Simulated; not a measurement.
Reactions of C2H5BCl2O (`CCOB(Cl)Cl`).

Program: an electronic-structure code. Geometries: PBE0-D4/def2-TZVP. ΔE: electronic, gas phase. CCSD(T)/CBS adds triple-zeta CCSD(T) − MP2 to the extrapolated MP2 energy (def2 sets, frozen cores). This one scheme is used for every species, atoms too. Functionals use def2-TZVPP. Open shells (•) are unrestricted, without spin–orbit coupling. Spin–orbit coupling would lower the free atoms: a little for B, C, Cl, O. def2 core potentials past Kr. Bonds to Ge, In are less sure, by a few kJ/mol each and by 10 to 20 or more in all where they break to atoms, as the def2 sets lack core-valence functions. Scalar relativity is left out up to krypton. One conformer a species, not always the lowest.

```
                                                              reaction  PBE-D4 (kJ/mol)
                                  `CCOB(Cl)Cl` → `Cl[B]Cl`• + `CC[O]`•              561
                          `CCOB(Cl)Cl` → B• + 2 C• + 2 Cl• + 5 H• + O•             4479
              `CCOB(Cl)Cl` + `[F][GeH]` → `C[CH2][Ge][F]` + `OB(Cl)Cl`              -73
                                       `CCOB(Cl)Cl` → `ClBCl` + `CC=O`              212
                               `CCOB(Cl)Cl` + NH₃ → `NB(Cl)Cl` + `CCO`               13
                     `CCOB(Cl)Cl` + `CNBCl` → `CCN(C)BCl` + `OB(Cl)Cl`              -18
`CCOB(Cl)Cl` + `[OH][In]([F])[SH]` → `C[O][In]([F])[SH]` + `COB(Cl)Cl`               75
                           `CCOB(Cl)Cl` + `OBS` → `SB(Cl)Cl` + `CCOBO`               -1
                                   `CCOB(Cl)Cl` + H₂ → `ClBCl` + `CCO`              118
                            `CCOB(Cl)Cl` + CH₃OH → `COB(Cl)Cl` + `CCO`                2
```

Problem. Give the CCSD(T)/CBS values in the same order. (An estimate is asked.)

Solution. The program gave: 598, 4359, -77, 221, 17, -20, 80, 1, 118, 4 kJ/mol.

Largest T1 diagnostic: 0.018, for `CC[O]`•.

Wall times of runs on species here (2 to 15 atoms): PBE-D4/def2-TZVPP single point (21 runs), 0.1 to 20 s each on 2 to 4 threads, plus one NVIDIA H100 GPU for one of the runs; PBE0-D4/def2-TZVP vibrational analysis (17 runs), 0.15 s to 2.5 min each on 2 to 4 threads. They ran on various AMD EPYC, Arm Neoverse and Intel Xeon processors (where recorded). Some hosts and some GPUs were shared, and the program was a development build.
